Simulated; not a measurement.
Md III, 99 electrons, occupied as [Rn] 5f(5/2: 6, 7/2: 6) 7p(1/2: 1, 3/2: 0) (not the ground configuration).

Method: Dirac Kohn-Sham, relativistic LDA (MacDonald-Vosko exchange, VWN5 correlation), spin-unpolarised, spherical densities, finite nucleus; Fermi nuclear charge, rms radius 5.89 fm (estimated from 0.836 A^(1/3) + 0.57 fm); computed with a radial shooting solver on a logarithmic mesh with Libxc functionals.

Energy parts (hartree):
total: -35696.1559
kinetic: 46016.5152
electron-nucleus: -94333.0476
Hartree: 13076.4660
exchange-correlation: -456.0895

Orbitals (lengths in bohr, moments of r in powers of bohr; r(max) is where P^2 peaks; r(90%) holds 90 % of the orbital's charge):
orbital,occ.,eigenvalue (hartree),<r>,<1/r>,r(max),r(90%)
1s1/2,2,-5312.803,0.01188,145.4,0.006827,0.0222
2s1/2,2,-1030.708,0.04892,37.64,0.04208,0.0780
2p1/2,2,-998.9006,0.03901,37.68,0.02911,0.0669
2p3/2,4,-776.5536,0.05047,25.33,0.03924,0.0821
3s1/2,2,-268.4604,0.1279,13.54,0.1194,0.190
3p1/2,2,-253.5611,0.1194,13.47,0.1097,0.181
3p3/2,4,-201.0092,0.1398,10.17,0.1296,0.210
3d3/2,4,-177.6329,0.1198,10.09,0.09873,0.186
3d5/2,6,-167.5391,0.1257,9.492,0.1039,0.194
4s1/2,2,-72.48110,0.2756,5.815,0.2644,0.395
4p1/2,2,-65.49272,0.2722,5.713,0.2592,0.395
4p3/2,4,-51.14028,0.3112,4.579,0.2967,0.449
4d3/2,4,-40.11135,0.3043,4.414,0.2829,0.450
4d5/2,6,-37.56077,0.3154,4.202,0.2932,0.465
4f5/2,6,-22.94685,0.2972,3.971,0.2436,0.456
4f7/2,8,-22.23062,0.3025,3.892,0.2481,0.463
5s1/2,2,-17.33815,0.5580,2.653,0.5358,0.787
5p1/2,2,-14.41590,0.5735,2.544,0.5457,0.815
5p3/2,4,-10.63716,0.6553,2.105,0.6201,0.931
5d3/2,4,-6.35658,0.7135,1.889,0.6541,1.04
5d5/2,6,-5.79513,0.7414,1.802,0.6773,1.08
5f5/2,6,-1.07006,1.023,1.301,0.7932,1.62
5f7/2,6,-0.98666,1.056,1.261,0.8100,1.68
6s1/2,2,-3.04725,1.224,1.106,1.119,1.74
6p1/2,2,-2.16000,1.353,0.9871,1.207,1.95
6p3/2,4,-1.55807,1.613,0.8000,1.420,2.33
7p1/2,1,-0.50805,3.585,0.3499,3.216,5.13
7p3/2,0,-0.43098,4.112,0.3037,3.758,5.84

The highest occupied level is 7p1/2 at -13.825 eV. The electron density at the nucleus is 1.302e+07 e/bohr^3.

Time and hardware: the calculation behind this took 0.16 s on one thread (processor not recorded).
